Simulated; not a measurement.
Program: an electronic-structure code. Geometries: PBE0-D4/def2-TZVP. ΔE: electronic, gas phase. CCSD(T)/CBS adds triple-zeta CCSD(T) − MP2 to the extrapolated MP2 energy (def2 sets, frozen cores). Functionals use def2-TZVPP. B3LYP here is the variant with VWN-RPA as its local correlation; programs differ in this. For Se outer-core shells are correlated without core-valence functions, which leaves a few kJ/mol of doubt a bond. Scalar relativity is left out up to krypton. Each species was taken in one conformer, which may not be the lowest. Close contacts that the SMILES don't draw, and that count in the energies: S···Al 2.50 Å in `N[SiH2][AlH][SiH2]S`.

Consider the redistribution: `FB[SiH2]S` + `N[SiH2][AlH][SeH]` → `N[SiH2][AlH][SiH2]S` + `FB[SeH]`.

(1) Is it downhill or uphill in electronic energy at CCSD(T)/CBS, and by how much? (Best estimate.)

(2) What do these levels give: PBE-D4, ωB97X-V, PBE0, B3LYP, MP2/def2-TZVPP, SCS-MP2/def2-QZVPP? (Best estimate.)

Largest T1 diagnostic among the species: 0.014.

Results:

(1) The calculation gave: Uphill: ΔE = +0.04 eV.

(2) The calculation gave: PBE-D4 -0.13, ωB97X-V 0.05, PBE0 -0.04, B3LYP 0.13, MP2/def2-TZVPP -0.01, SCS-MP2/def2-QZVPP 0.10 eV.

From PBE to PBE0 (25 % exact exchange), in def2-TZVPP and without D4, ΔE moves by +0.05 eV. In def2-TZVPP, CCSD(T) changes the Hartree–Fock value by −0.41 eV (the triples alone add −0.07 eV) and MP2 changes it by −0.42 eV.

Wall-clock times of runs on species here (5 to 13 atoms): PBE-D4/def2-TZVPP single point (4 runs), 1.4 to 3.4 s each; wB97X-V/def2-TZVPP single point (4 runs), 4.2 to 11 s each; PBE0-D4/def2-TZVP relaxation (4 runs), 13 to 81 s each; CCSD(T)/def2-TZVPP single point (4 runs), 20 s to 3.1 min each. They ran on 2 to 4 threads of AMD EPYC 9R45 or Arm Neoverse V1 (where recorded). Some hosts were shared, so the times are rough. The program was a development build.
